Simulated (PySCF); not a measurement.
A TDDFT job was run through a driver script with this input:

```
{"job": {"kind": "uv", "xc": "CAM-B3LYP", "basis": "def2-SVPD", "ip": true, "nstates": 15}, "charge": 0, "multiplicity": 1}
Al     0.234003    -0.562451     0.040094
C     -0.987062    -1.812678     0.905318
C      1.982069    -1.013331    -0.693755
O     -0.276829     1.065264    -0.092404
Si    -0.908635     2.577247    -0.180404
H     -0.647382    -2.858584     0.844082
H     -1.100170    -1.563175     1.974657
H     -1.996850    -1.756439     0.465627
H      1.902283    -1.172855    -1.783485
H      2.398419    -1.938167    -0.263727
H      2.713710    -0.202547    -0.547957
H     -2.387283     2.526144    -0.407827
H     -0.654539     3.324819     1.090729
H     -0.291164     3.342942    -1.307737
```

The program printed, after the SCF cycles:

```
converged SCF energy = -688.5419803105

Static polarisability (au): isotropic 79.863, principal 68.802 84.019 86.767

Singlet excitations
state   eV       nm        f      main configurations
  1   6.0594    204.6   0.00019   H->L+1 0.96
  2   6.4766    191.4   0.11549   H->L 0.94
  3   7.2603    170.8   0.03068   H-2->L 0.52, H->L+3 0.17, H->L+2 0.11
  4   7.2758    170.4   0.00041   H-1->L 0.68, H-1->L+2 0.14, H-1->L+3 0.12
  5   7.6918    161.2   0.00156   H-2->L+1 0.84, H-4->L+1 0.08
  6   7.8984    157.0   0.04448   H-1->L+1 0.76, H->L+4 0.09
  7   7.9800    155.4   0.16454   H->L+4 0.41, H-3->L 0.29, H-1->L+1 0.12
  8   8.0137    154.7   0.02104   H->L+3 0.35, H-2->L 0.17, H->L+2 0.17
  9   8.1964    151.3   0.07082   H-2->L+2 0.38, H->L+2 0.27, H->L+3 0.19
 10   8.2847    149.7   0.03145   H-3->L+1 0.93
 11   8.3780    148.0   0.02853   H-1->L+2 0.76, H-1->L 0.13
 12   8.4194    147.3   0.04397   H->L+5 0.59, H->L+3 0.09
 13   8.6506    143.3   0.02777   H-3->L 0.49, H->L+4 0.38
 14   8.7142    142.3   0.01165   H->L+7 0.22, H-2->L+7 0.14, H-1->L+6 0.13
 15   8.7702    141.4   0.01022   H-1->L+3 0.15, H->L+6 0.11, H->L+5 0.08

Triplet excitations (Tamm-Dancoff, eV): 5.7645 6.0255 6.9435 6.9829
Vertical ionisation energy (delta-SCF) = 9.7714 eV
```

Theory: TDDFT CAM-B3LYP/def2-SVPD, vertical, gas phase, core orbitals frozen in the response in PySCF. Geometry: PBE0-D3(BJ)/def2-SVP; no solvent, vibrations or thermal averaging.

Give the energy of state 7 in hartree, cm⁻¹ and kJ/mol.

0.29326 hartree, 64363 cm⁻¹, 770.0 kJ/mol.

Which orbital energies lie behind H and L?

HOMO -9.02 eV and LUMO 0.21 eV, a gap of 9.23 eV; state 1 differs from that by -3.17 eV.

How much of the mean polarisability do the listed states account for?

The sum over states Σ f/ΔE² (ΔE in hartree) gives 7.55 au, 9% of the total; the rest comes from higher roots of the same response equations.

What transition dipole goes with state 7?

|μ|² = 3f / (2ΔE) = 3 × 0.1645 / (2 × 0.2933) ≈ 0.842 au, so |μ| = 2.33 D.

Give the mean polarisability in Å³.

79.86 au × 0.148185 = 11.83 Å³.

H and L stand for HOMO and LUMO.

The TDDFT CAM-B3LYP/def2-SVPD run behind this (14 atoms in its input) needed 4.7 min of wall time on one thread of Intel Xeon at 2.5 GHz, with a peak memory of 1 GiB. The host was shared, so the time is rough.
